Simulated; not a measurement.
The numbers below are computed, except where a source is named.
Correlation energies from several functionals, in hartree. Species: Xe3+ [Kr] 4d10 5s2 5p3; Ga2+ [Ar] 3d10 4s1. Level of theory: non-relativistic Kohn-Sham, PBE, spin-polarised, spherical densities, point nucleus (a radial shooting solver on a logarithmic mesh with Libxc functionals). Every spin shell is full or empty, so the densities are truly spherical. Functionals are evaluated on that one density, not self-consistently.

functional     Xe3+     Ga2+
PW92        -5.0070  -2.6621
P86         -3.1622  -1.5902
PW91        -3.0163  -1.5256
AM05        -4.6734  -2.4555
OP (B88)    -2.5475  -1.3727
TPSS        -2.7874  -1.4050
r2SCAN      -2.8008  -1.4211
B95         -3.4290  -1.6882
Tao-Mo      -2.6954  -1.3394

Timing: of two timed runs behind this, the shorter took 0.27 s of wall time and the longer 0.33 s, on one thread (processor not recorded).
